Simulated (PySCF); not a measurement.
**Dipole response of Fr⁺ (francium, charge +1)**

[Rn], closed-shell 1S. Calculation: PySCF 2.14, in aug-cc-pVDZ-X2C; the spin-free X2C one-electron Hamiltonian (Gaussian nucleus). Coupled (time-dependent) response in atomic units; α is the mean over directions. A double-zeta set is small for polarisabilities.

```csv
method,mean α (bohr³),C₆ (like pair),S(−4)
MN15,15.81,111.7,45.90
```

S(−4) is the Cauchy moment in α(ω) = α(0) + S(−4) ω² + …

α(iu) at MN15:

```csv
u (hartree),α(iu) (bohr³)
0,15.81
0.0500,15.70
0.100,15.37
0.200,14.18
0.300,12.57
0.500,9.256
0.750,6.139
1.00,4.182
1.50,2.195
2.00,1.320
3.00,0.6188
5.00,0.2297
```

For an ion, C₆ is the dispersion term alone; charge-induced terms of lower order in 1/R come first.

Spin-orbit coupling, which splits the p, d and f shells strongly at this Z, is absent.
